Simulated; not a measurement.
The numbers below are computed, except where a source is named.
Ag, configuration [Kr] 4d10 5s(up 0.625, down 0.375) (fractional occupations, a model configuration). Code: a radial shooting solver on a logarithmic mesh with Libxc functionals. Model: non-relativistic Kohn-Sham, TPSS, spin-polarised, spherical densities, point nucleus; meta-GGA in the generalised Kohn-Sham scheme; relativity is left out, which matters for an element this heavy.

Normalised radial functions P(r) = r R(r), r in bohr:

r	4d up	5s up	5s down
0.002589	0.0000	0.0215	0.0214
0.003481	0.0000	0.0277	0.0275
0.004643	0.0001	0.0349	0.0347
0.006242	0.0002	0.0432	0.0430
0.008393	0.0005	0.0520	0.0516
0.01128	0.0011	0.0597	0.0593
0.01517	0.0025	0.0639	0.0635
0.0204	0.0057	0.0611	0.0607
0.02742	0.0124	0.0467	0.0464
0.03687	0.0262	0.0169	0.0168
0.04957	0.0529	-0.0277	-0.0275
0.06611	0.0992	-0.0754	-0.0749
0.08889	0.1752	-0.1060	-0.1053
0.1195	0.2799	-0.0873	-0.0867
0.1607	0.3910	-0.0042	-0.0041
0.216	0.4523	0.1089	0.1082
0.2904	0.3820	0.1616	0.1606
0.3905	0.1241	0.0735	0.0729
0.525	-0.2821	-0.1207	-0.1200
0.7058	-0.6845	-0.2540	-0.2524
0.9414	-0.8911	-0.1738	-0.1723
1.266	-0.8450	0.1016	0.1015
1.702	-0.6396	0.4038	0.4014
2.288	-0.4019	0.5787	0.5736
3.076	-0.2106	0.5739	0.5689
4.136	-0.0890	0.4321	0.4340
5.56	-0.0287	0.2499	0.2566
7.475	-0.0065	0.1064	0.1116
10.05	-0.0009	0.0298	0.0323

4d up: eigenvalue -7.894 eV, 1 radial node at r = 0.431 bohr, <r> = 1.40 bohr, 90 % of the charge inside 2.28 bohr. 5s up: eigenvalue -3.891 eV, 4 radial nodes at r = 0.0417, 0.162, 0.440, 1.15 bohr, <r> = 3.34 bohr, 90 % of the charge inside 5.15 bohr. 5s down: eigenvalue -3.647 eV, 4 radial nodes at r = 0.0417, 0.162, 0.440, 1.15 bohr, <r> = 3.37 bohr, 90 % of the charge inside 5.24 bohr.

The run behind this took 0.21 s of wall time on one thread (processor not recorded).
